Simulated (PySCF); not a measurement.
W(NH3)(CO)5, C5H3NO5W (singlet state).
Structure used (PBE0-D3(BJ)/def2-SVP), in Å, numbered top down from 1:
```xyz
15
C5H3NO5W angstrom
W      0.0011   -0.0027   -0.3228
N     -0.0098   -0.0097    2.0207
H     -0.7452   -0.6094    2.3935
H     -0.1629    0.9183    2.4131
H      0.8688   -0.3507    2.4091
C      0.0072   -0.0087   -2.3158
O      0.0112   -0.0132   -3.4680
C      2.0609    0.0028   -0.3522
O      3.2068    0.0073   -0.4058
C     -2.0583    0.0007   -0.3598
O     -3.2038    0.0038   -0.4191
C      0.0004    2.0560   -0.3674
O     -0.0011    3.2014   -0.4288
C     -0.0012   -2.0631   -0.3484
O     -0.0069   -3.2088   -0.4044
```

The closed-shell ground state was solved at several levels (PySCF, density fitting, gas phase). Atoms past krypton carry effective core potentials; spin–orbit coupling is left out.

| level | basis functions | total energy (Eh) | HOMO (eV) | LUMO (eV) | gap (eV) | dipole (D) |
| --- | --- | --- | --- | --- | --- | --- |
| CAM-B3LYP/def2-SVPD | 294 | -689.6946 | -7.30 | -1.24 | 6.06 | 6.76 |
| PBE0/pcSseg-1 (def2-TZVP on W) | 242 | -689.7205 | -6.23 | -2.08 | 4.15 | 6.76 |

Question: What might KT2/pcSseg-1 (def2-TZVP on W) (242 basis functions) give for the same quantities?

Answer: Total energy -700.5341 Eh, HOMO -5.49 eV, LUMO -2.91 eV, gap 2.58 eV, dipole 6.55 D.

Question: Over all these levels, which gives the widest orbital gap and which the narrowest?

Answer: CAM-B3LYP/def2-SVPD (range-separated hybrid) has the widest, 6.06 eV, and KT2/pcSseg-1 (def2-TZVP on W) (GGA) the narrowest, 2.58 eV. Functional and basis both differ between the two, so the spread mixes both effects.

Question: How far do the dipole and the HOMO energy spread over the levels?

Answer: The dipole runs from 6.55 to 6.76 D (mean 6.69 D) and the HOMO from -7.30 to -5.49 eV.

Wall times with 15 atoms in the input: KT2/pcSseg-1 W:def2-TZVP NMR shielding, 75 s; PBE0/pcSseg-1 W:def2-TZVP NMR shielding, 78 s; TDDFT CAM-B3LYP/def2-SVPD, 7.4 min. They ran on one thread of Arm Neoverse V1. Each time covers all that its run computed. The hosts were shared, so the times are rough.
